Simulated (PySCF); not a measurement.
Input for PySCF:
```python
from pyscf import gto, scf, dft

mol = gto.M(
    atom='''
O    -1.05434669   -0.40745506   -0.12561844
C    -0.10444344    0.40406092   -0.04683357
O     1.11194808    0.18461227    0.15144752
H    -0.91558100   -1.37692343   -0.02991756
H    -0.37817902    1.46306326   -0.16957957
H     1.45960960   -0.72776304    0.27386588
''',
    basis='def2-svpd',
    charge=1,
    verbose=4,
    max_memory=1800,
)

mf = dft.RKS(mol)
mf.xc = 'pbe'
mf = mf.density_fit(auxbasis='def2-universal-jkfit')
mf.kernel()
```

Question: What is the computed HOMO energy (DF-PBE/def2-SVPD in PySCF)?

Answer: -16.51 eV

Question: Give the Mulliken (on the basis functions themselves) charges in atom order at the level DF-PBE/def2-SVPD.

Answer: O1 0.03, C2 0.88, O3 0.03, H4 0.17, H5 -0.27, H6 0.17. Mulliken charges are unreliable with diffuse functions such as this basis has: the negative charge on H5, bound to carbon in a cation, is an artefact of the partitioning and no sign of a hydride.
